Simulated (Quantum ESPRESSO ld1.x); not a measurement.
Q: All-electron atom: Md XLV in [Kr] 4d10 4f11. Calculated with ld1.x of Quantum ESPRESSO 7.5: Dirac Kohn-Sham, relativistic LDA (MacDonald-Vosko exchange, VWN5 correlation), spin-unpolarised, spherical densities, point nucleus; open shells fill j = l - 1/2 first.

Spin-orbit splittings of the eigenvalues, e(l+1/2) - e(l-1/2), with zeta = 2 splitting/(2l+1) and mean radii in bohr:

shell  occ.  splitting (eV)  zeta (eV)  <r> j=l-1/2  <r> j=l+1/2
2p        6            6068       4046      0.03897      0.05045
3p        6            1445      963.1       0.1189       0.1392
3d       10           277.7      111.1       0.1192       0.1250
4p        6               ?          ?       0.2655       0.3007
4d       10           77.13      30.85       0.2909       0.3005
4f       11           22.95      6.558       0.2764       0.2807

Estimate the 4p splitting.

A: 419.1 eV (zeta = 279.4 eV).

The run behind this needed 0.74 s (wall time) on one thread of Intel Xeon at 2.6 GHz. The host was shared, so the time is rough.
